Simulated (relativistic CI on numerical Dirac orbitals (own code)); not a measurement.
## Energy levels of Bk⁸⁵⁺

Computed by Dirac-Coulomb-Breit CI, KLI orbitals optimised for each configuration, model QED, unscaled Slater integrals (own radial code, finite nucleus).

Configurations in the expansion (outside the closed core [Ne]): 3s2, 3s 3p, 3p2, 3s 3d, 3d2, 3p 3d, 3p 4s, 3s 4s, 3d 4s, 3s 4p, 3s 4d, 3s 4f, 3s 5s, 3s 5p, 4s2, 3s 5d. Levels of other configurations are missing.

```
No.  Configuration  Term  J  E (10³ cm⁻¹)    %  Lifetime (s)
  1            3s2    1S  0             0   99              
  2          3s 3p   3P°  0          1791  100              
  3          3s 3p   3P°  1          1983   69      2.53e-11
  4            3p2    3P  0          4233   67      4.15e-12
  5          3s 3p   3P°  2         13075  100      7.77e-11
  6          3s 3p   1P°  1         13501   69      2.71e-14
  7            3p2    1D  2         15256   45      3.60e-13
  8            3p2    3P  1         15340   99      3.81e-14
  9          3s 3d    3D  1         15500   99      4.57e-14
 10          3s 3d    3D  2         15740   49      2.25e-14
 11          3p 3d   3F°  2         17407   75      1.05e-11
 12          3s 3d    3D  3         17821  100      9.38e-13
 13          3p 3d   3D°  1         17841   51      3.66e-14
 14          3s 3d    1D  2         18013   65      5.35e-13
 15          3p 3d   3P°  2         19969   48      8.63e-13
 16          3p 3d   3F°  3         20014   47      1.07e-12
 17            3p2    3P  2         26697   66      1.85e-14
 18            3p2    1S  0         26926   67      1.87e-14
 19          3p 3d   3D°  2         28865   53      2.12e-14
 20          3p 3d   3F°  3         28973   52      2.24e-14
 21          3p 3d   3P°  0         28982  100      2.08e-14
 22          3p 3d   3P°  1         28982   56      2.10e-14
 23          3p 3d   3F°  4         31057  100      3.90e-14
 24            3d2    3F  2         31166   70      2.49e-14
 25          3p 3d   1D°  2         31187   44      3.57e-14
 26          3p 3d   3D°  3         31385   67      3.58e-14
 27            3d2    3P  0         31485   64      2.35e-14
 28          3p 3d   1P°  1         31535   62      3.37e-14
 29            3d2    3F  3         33440  100      4.79e-14
 30            3d2    3P  2         33573   50      4.57e-14
 31            3d2    1G  4         33604   77      5.05e-14
 32            3d2    3P  1         33646  100      4.47e-14
 33            3d2    3F  4         35812   77      5.13e-13
 34            3d2    1D  2         35937   48      4.41e-13
 35            3d2    1S  0         36250   64      3.35e-13
 36          3s 4s    3S  1         51165  100      3.56e-15
 37          3s 4s    1S  0         51355  100      3.66e-15
 38          3s 4p   3P°  0         52085  100      1.27e-14
 39          3s 4p   3P°  1         52100   67      4.15e-15
 40          3p 4s   3P°  0         53270  100      4.70e-15
 41          3p 4s   3P°  1         53282   67      4.04e-15
 42          3s 4p   3P°  2         56669  100      2.23e-14
 43          3s 4p   1P°  1         56722   67      6.65e-15
 44          3s 4d    3D  1         57550  100      2.91e-15
 45          3s 4d    3D  2         57558   61      2.91e-15
 46          3s 4d    3D  3         58546  100      2.56e-15
 47          3s 4d    1D  2         58567   61      2.56e-15
 48          3s 4f   3F°  2         59027  100      1.19e-15
 49          3s 4f   3F°  3         59060   68      1.18e-15
 50          3s 4f   3F°  4         59459  100      1.25e-15
 51          3s 4f   1F°  3         59528   68      1.25e-15
 52          3p 4s   3P°  2         64624  100      5.17e-15
 53          3p 4s   1P°  1         64677   67      3.00e-15
 54          3d 4s    3D  1         66779  100      3.47e-15
 55          3d 4s    3D  2         66793   61      3.49e-15
 56          3d 4s    3D  3         69126  100      3.69e-15
 57          3d 4s    1D  2         69155   61      3.75e-15
 58          3s 5s    3S  1         73708  100      4.54e-15
 59          3s 5s    1S  0         73777  100      4.74e-15
 60          3s 5p   3P°  0         74158  100      8.22e-15
 61          3s 5p   3P°  1         74163   67      4.78e-15
 62          3s 5p   3P°  2         76448  100      1.90e-14
 63          3s 5p   1P°  1         76466   67      7.71e-15
 64          3s 5d    3D  1         76876  100      3.77e-15
 65          3s 5d    3D  2         76880   61      3.77e-15
 66          3s 5d    3D  3         77387  100      3.50e-15
 67          3s 5d    1D  2         77398   61      3.49e-15
 68            4s2    1S  0        102844  100      1.81e-15
```

Energies count from the lowest computed level; ° marks odd parity; lifetimes are radiative, by E1, M1, E2, M2 decay to levels of this space only; some are left blank where a channel outside the calculation adds to the decay or the decay crosses a small, uncertain gap.

The mean weight of the leading LS term, summed over parents, in these 68 levels is 78 %, and that of the leading jj configuration (from the same eigenvectors) 99 %, so jj coupling describes them better and the LS labels are nominal.

At this charge energies of transitions that change n are usually good to better than 1 %, and those within a shell (Δn = 0) to a few per cent.

LS names give the leading component of a level, which can be under half, so a name can repeat, a term be missing and a line seem to break the LS rules.

The run behind this took 0.79 s (wall time) on one thread (processor not recorded).
